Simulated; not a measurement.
Results at the PBE0-D4/def2-TZVP geometry: size of the dipole moment (PBE/def2-TZVPP) 3.04 D; HOMO–LUMO gap (B3LYP/def2-TZVPP) 3.39 eV; HOMO energy (PBE/def2-TZVPP) -5.43 eV.

Each molecule was computed in one conformer, which needn't be the lowest.

Question: Which molecule gave them?
A. `O[C](=S)[InH][F]`
B. `F[SiH2][SiH2]S`
C. `C[C](C)([AlH2])S`
D. `N[SiH2][CH2][GeH3]`

Answer: A. The others give `N[SiH2][CH2][GeH3]`: 1.06, 7.18, -5.91; `F[SiH2][SiH2]S`: 1.03, 6.01, -6.25; `C[C](C)([AlH2])S`: 1.66, 4.76, -5.54.

B3LYP here is the variant with VWN-RPA as its local correlation; programs differ in this.

Wall-clock times of runs on species here: PBE0-D4/def2-TZVP vibrational analysis (2 runs), 1.8 to 2.8 min each. They ran on 2 to 4 threads of Arm Neoverse V1 or Intel Xeon Platinum 8259CL. Shared hosts; development build.
